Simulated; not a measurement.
## Molecular dynamics of F3H5OSi2

input.yaml

```yaml
crystal:
  periodic: [false, false, false]
  atoms:
    - { symbol: Si, position_ang: [-0.024766, -0.117299, 0.03549] }
    - { symbol: O, position_ang: [-0.048732, -0.240451, 1.78412] }
    - { symbol: H, position_ang: [-0.586037, 0.423101, 2.249524] }
    - { symbol: F, position_ang: [1.21233, 0.60768, -0.73677] }
    - { symbol: F, position_ang: [-0.995585, 1.209928, 0.11719] }
    - { symbol: F, position_ang: [-1.035862, -1.029005, -0.85991] }
    - { symbol: Si, position_ang: [1.413692, -2.129819, 0.471113] }
    - { symbol: H, position_ang: [0.977205, -3.56054, 0.415161] }
    - { symbol: H, position_ang: [2.906453, -2.147828, 0.581458] }
    - { symbol: H, position_ang: [1.249912, -2.106658, 2.175151] }
    - { symbol: H, position_ang: [0.71919, -1.35801, 2.119172] }
basis:
  gaussian: { orbitals: def2-SVP }
hamiltonian:
  xc: b3lyp
md:
  timestep: 0.5
  n_steps: 200
  ensemble: nve
  temperature: 100.0
  initial_velocities: maxwell_boltzmann
  seed: 5230
```

Run as:

```bash
$ dft run input.yaml --threads 4 --pin off --max-ram 5120MiB --backend cpu --events-out ev --progress --plain --runs-dir out
```

It starts at the highest image of a converged band. Of that band: Neighbouring images differ by up to 1.8 eV, so the band resolves the path poorly. A vibrational analysis at the climbing image gives one clearly imaginary mode, 685i cm⁻¹: a first-order saddle point.

Output, in part (one step line in 4, the closing report, with atoms numbered from 0):

```
md step     0: t =     0.00 fs  T =   100.0 K  F+E_penalty+E_count = -26025.54867473 eV  E_kin = 0.116334 eV  conserved = -26025.43234073 eV  (25 SCF iters)
md step     4: t =     2.00 fs  T =    84.8 K  F+E_penalty+E_count = -26025.53082207 eV  E_kin = 0.098699 eV  conserved = -26025.43212272 eV  (24 SCF iters)
md step     8: t =     4.00 fs  T =    65.5 K  F+E_penalty+E_count = -26025.50836689 eV  E_kin = 0.076193 eV  conserved = -26025.43217372 eV  (23 SCF iters)
md step    12: t =     6.00 fs  T =    46.1 K  F+E_penalty+E_count = -26025.48563217 eV  E_kin = 0.053585 eV  conserved = -26025.43204752 eV  (23 SCF iters)
md step    16: t =     8.00 fs  T =    41.6 K  F+E_penalty+E_count = -26025.48054669 eV  E_kin = 0.048376 eV  conserved = -26025.43217033 eV  (23 SCF iters)
md step    20: t =    10.00 fs  T =    35.7 K  F+E_penalty+E_count = -26025.47364001 eV  E_kin = 0.041512 eV  conserved = -26025.43212761 eV  (23 SCF iters)
md step    24: t =    12.00 fs  T =    33.8 K  F+E_penalty+E_count = -26025.47141157 eV  E_kin = 0.039315 eV  conserved = -26025.43209655 eV  (23 SCF iters)
md step    28: t =    14.00 fs  T =    40.8 K  F+E_penalty+E_count = -26025.47964048 eV  E_kin = 0.047485 eV  conserved = -26025.43215594 eV  (23 SCF iters)
md step    32: t =    16.00 fs  T =    47.9 K  F+E_penalty+E_count = -26025.48787972 eV  E_kin = 0.055776 eV  conserved = -26025.43210394 eV  (23 SCF iters)
md step    36: t =    18.00 fs  T =    58.6 K  F+E_penalty+E_count = -26025.50041081 eV  E_kin = 0.068192 eV  conserved = -26025.43221880 eV  (23 SCF iters)
md step    40: t =    20.00 fs  T =    60.4 K  F+E_penalty+E_count = -26025.50233022 eV  E_kin = 0.070249 eV  conserved = -26025.43208126 eV  (22 SCF iters)
md step    44: t =    22.00 fs  T =    67.1 K  F+E_penalty+E_count = -26025.51023380 eV  E_kin = 0.078023 eV  conserved = -26025.43221030 eV  (24 SCF iters)
md step    48: t =    24.00 fs  T =    68.3 K  F+E_penalty+E_count = -26025.51143521 eV  E_kin = 0.079447 eV  conserved = -26025.43198806 eV  (26 SCF iters)
md step    52: t =    26.00 fs  T =    96.9 K  F+E_penalty+E_count = -26025.54470326 eV  E_kin = 0.112722 eV  conserved = -26025.43198169 eV  (26 SCF iters)
md step    56: t =    28.00 fs  T =   162.9 K  F+E_penalty+E_count = -26025.62154434 eV  E_kin = 0.189543 eV  conserved = -26025.43200117 eV  (25 SCF iters)
md step    60: t =    30.00 fs  T =   248.5 K  F+E_penalty+E_count = -26025.72220842 eV  E_kin = 0.289125 eV  conserved = -26025.43308381 eV  (24 SCF iters)
md step    64: t =    32.00 fs  T =   230.0 K  F+E_penalty+E_count = -26025.69938380 eV  E_kin = 0.267554 eV  conserved = -26025.43182961 eV  (25 SCF iters)
md step    68: t =    34.00 fs  T =   351.3 K  F+E_penalty+E_count = -26025.84210485 eV  E_kin = 0.408712 eV  conserved = -26025.43339297 eV  (24 SCF iters)
md step    72: t =    36.00 fs  T =   417.2 K  F+E_penalty+E_count = -26025.91857129 eV  E_kin = 0.485373 eV  conserved = -26025.43319825 eV  (25 SCF iters)
md step    76: t =    38.00 fs  T =   364.3 K  F+E_penalty+E_count = -26025.85523918 eV  E_kin = 0.423790 eV  conserved = -26025.43144947 eV  (26 SCF iters)
md step    80: t =    40.00 fs  T =   485.3 K  F+E_penalty+E_count = -26025.99787411 eV  E_kin = 0.564620 eV  conserved = -26025.43325444 eV  (25 SCF iters)
md step    84: t =    42.00 fs  T =   477.7 K  F+E_penalty+E_count = -26025.98870469 eV  E_kin = 0.555690 eV  conserved = -26025.43301426 eV  (25 SCF iters)
md step    88: t =    44.00 fs  T =   536.4 K  F+E_penalty+E_count = -26026.05794119 eV  E_kin = 0.624046 eV  conserved = -26025.43389551 eV  (25 SCF iters)
md step    92: t =    46.00 fs  T =   570.8 K  F+E_penalty+E_count = -26026.09703397 eV  E_kin = 0.663993 eV  conserved = -26025.43304106 eV  (25 SCF iters)
md step    96: t =    48.00 fs  T =   512.3 K  F+E_penalty+E_count = -26026.02736130 eV  E_kin = 0.595922 eV  conserved = -26025.43143896 eV  (24 SCF iters)
md step   100: t =    50.00 fs  T =   630.3 K  F+E_penalty+E_count = -26026.16816376 eV  E_kin = 0.733239 eV  conserved = -26025.43492521 eV  (25 SCF iters)
md step   104: t =    52.00 fs  T =   538.2 K  F+E_penalty+E_count = -26026.05608585 eV  E_kin = 0.626141 eV  conserved = -26025.42994440 eV  (24 SCF iters)
md step   108: t =    54.00 fs  T =   689.9 K  F+E_penalty+E_count = -26026.23818147 eV  E_kin = 0.802556 eV  conserved = -26025.43562519 eV  (24 SCF iters)
md step   112: t =    56.00 fs  T =   586.0 K  F+E_penalty+E_count = -26026.11353535 eV  E_kin = 0.681768 eV  conserved = -26025.43176771 eV  (25 SCF iters)
md step   116: t =    58.00 fs  T =   630.5 K  F+E_penalty+E_count = -26026.16631326 eV  E_kin = 0.733470 eV  conserved = -26025.43284276 eV  (25 SCF iters)
md step   120: t =    60.00 fs  T =   640.1 K  F+E_penalty+E_count = -26026.17873929 eV  E_kin = 0.744712 eV  conserved = -26025.43402738 eV  (25 SCF iters)
md step   124: t =    62.00 fs  T =   619.9 K  F+E_penalty+E_count = -26026.15432049 eV  E_kin = 0.721103 eV  conserved = -26025.43321708 eV  (24 SCF iters)
md step   128: t =    64.00 fs  T =   655.4 K  F+E_penalty+E_count = -26026.19545866 eV  E_kin = 0.762405 eV  conserved = -26025.43305359 eV  (25 SCF iters)
md step   132: t =    66.00 fs  T =   631.6 K  F+E_penalty+E_count = -26026.16651874 eV  E_kin = 0.734792 eV  conserved = -26025.43172722 eV  (23 SCF iters)
md step   136: t =    68.00 fs  T =   755.6 K  F+E_penalty+E_count = -26026.31407111 eV  E_kin = 0.878996 eV  conserved = -26025.43507493 eV  (24 SCF iters)
md step   140: t =    70.00 fs  T =   709.3 K  F+E_penalty+E_count = -26026.25614088 eV  E_kin = 0.825204 eV  conserved = -26025.43093720 eV  (25 SCF iters)
md step   144: t =    72.00 fs  T =   809.6 K  F+E_penalty+E_count = -26026.37630373 eV  E_kin = 0.941883 eV  conserved = -26025.43442059 eV  (24 SCF iters)
md step   148: t =    74.00 fs  T =   741.1 K  F+E_penalty+E_count = -26026.29414909 eV  E_kin = 0.862143 eV  conserved = -26025.43200658 eV  (24 SCF iters)
md step   152: t =    76.00 fs  T =   822.7 K  F+E_penalty+E_count = -26026.39056441 eV  E_kin = 0.957133 eV  conserved = -26025.43343189 eV  (25 SCF iters)
md step   156: t =    78.00 fs  T =   831.0 K  F+E_penalty+E_count = -26026.39915921 eV  E_kin = 0.966791 eV  conserved = -26025.43236859 eV  (24 SCF iters)
md step   160: t =    80.00 fs  T =   852.2 K  F+E_penalty+E_count = -26026.42583010 eV  E_kin = 0.991439 eV  conserved = -26025.43439097 eV  (24 SCF iters)
md step   164: t =    82.00 fs  T =   790.1 K  F+E_penalty+E_count = -26026.35177848 eV  E_kin = 0.919161 eV  conserved = -26025.43261776 eV  (27 SCF iters)
md step   168: t =    84.00 fs  T =   795.8 K  F+E_penalty+E_count = -26026.35800423 eV  E_kin = 0.925762 eV  conserved = -26025.43224227 eV  (28 SCF iters)
md step   172: t =    86.00 fs  T =   864.7 K  F+E_penalty+E_count = -26026.43999335 eV  E_kin = 1.005904 eV  conserved = -26025.43408892 eV  (27 SCF iters)
md step   176: t =    88.00 fs  T =   893.7 K  F+E_penalty+E_count = -26026.47273781 eV  E_kin = 1.039627 eV  conserved = -26025.43311062 eV  (27 SCF iters)
md step   180: t =    90.00 fs  T =   942.3 K  F+E_penalty+E_count = -26026.52927727 eV  E_kin = 1.096223 eV  conserved = -26025.43305393 eV  (27 SCF iters)
md step   184: t =    92.00 fs  T =   926.8 K  F+E_penalty+E_count = -26026.51067328 eV  E_kin = 1.078213 eV  conserved = -26025.43246050 eV  (28 SCF iters)
md step   188: t =    94.00 fs  T =   975.4 K  F+E_penalty+E_count = -26026.56842830 eV  E_kin = 1.134713 eV  conserved = -26025.43371572 eV  (24 SCF iters)
md step   192: t =    96.00 fs  T =   987.1 K  F+E_penalty+E_count = -26026.58056302 eV  E_kin = 1.148283 eV  conserved = -26025.43228039 eV  (28 SCF iters)
md step   196: t =    98.00 fs  T =  1039.0 K  F+E_penalty+E_count = -26026.64175022 eV  E_kin = 1.208654 eV  conserved = -26025.43309662 eV  (28 SCF iters)
md step   200: t =   100.00 fs  T =  1056.7 K  F+E_penalty+E_count = -26026.66286495 eV  E_kin = 1.229300 eV  conserved = -26025.43356502 eV  (25 SCF iters)
Total energy: -26026.66313419 eV, -956.4622286756 hartree
Atom 0 at     0.077678    -0.232011    -0.269119 Å, force     0.297714    -1.073271     0.019730 eV/Å
Atom 1 at    -0.309907     0.100918     2.862981 Å, force    -1.301551    -0.322751     2.607193 eV/Å
Atom 2 at    -0.694074     0.836016     2.376664 Å, force    -0.121436     0.214018    -0.101493 eV/Å
Atom 3 at     1.195135     0.554038    -1.122297 Å, force    -0.227992     0.639844    -0.308589 eV/Å
Atom 4 at    -0.821537     0.885539     0.499108 Å, force     0.211225     0.007736    -0.418911 eV/Å
Atom 5 at    -0.961480    -0.985039    -1.253385 Å, force    -0.274411     0.432015    -0.268083 eV/Å
Atom 6 at     1.377369    -2.073825     0.420363 Å, force    -0.720218     0.603160     1.007874 eV/Å
Atom 7 at     0.654928    -3.278772    -0.070161 Å, force     0.270785    -0.051051    -0.216354 eV/Å
Atom 8 at     2.707611    -1.744092    -0.128483 Å, force     0.200338    -0.299675    -0.221684 eV/Å
Atom 9 at     1.421121    -2.124136     1.902327 Å, force     0.175273    -0.132047     0.067574 eV/Å
Atom 10 at    -0.877985     0.075151     3.721533 Å, force     1.490273    -0.017978    -2.167257 eV/Å
Dipole moment:    -0.084077    -0.068505     0.403073 e Å
```

All steps were run. The conserved energy stayed within 0.3 meV per atom of its start (net change -0.11 meV per atom), so the integration is sound. The kinetic energy rose, since the run started high on the potential surface and went downhill. It ends in pieces (F3H3Si2 + H2O), so much of that is their flight and rotation, not heat. A run of 0.1 ps of so small a system gives no equilibrium averages. The orbitals stay closed-shell, which can raise the energy where a bond breaks towards radicals; this wasn't checked here.

Between its relaxed ends the band would form Si1–Si7, O2–H11 and break Si1–O2, Si7–H11. These pairs go: Si1–Si7 2.51 → 2.36 Å, O2–H11 1.40 → 1.03 Å, Si1–O2 1.75 → 3.17 Å, Si7–H11 1.95 → 4.54 Å. In the last frame they stand as after the step (other bonds may differ from the relaxed reactants and products). It ends as F3H3Si2 + H2O. Pairs count as bonded within 1.25 times the sum of covalent radii (0.12 Å more for H–H).

Last frame:

```xyz
11
Properties=species:S:1:pos:R:3
Si 0.078 -0.232 -0.269
O -0.310 0.101 2.863
H -0.694 0.836 2.377
F 1.195 0.554 -1.122
F -0.822 0.885 0.499
F -0.962 -0.985 -1.253
Si 1.377 -2.074 0.420
H 0.655 -3.279 -0.070
H 2.708 -1.744 -0.129
H 1.421 -2.124 1.902
H -0.878 0.075 3.721
```

Run time: 6 min on 4 threads of Arm Neoverse V1, on a shared host, peak memory 0.28 GiB.
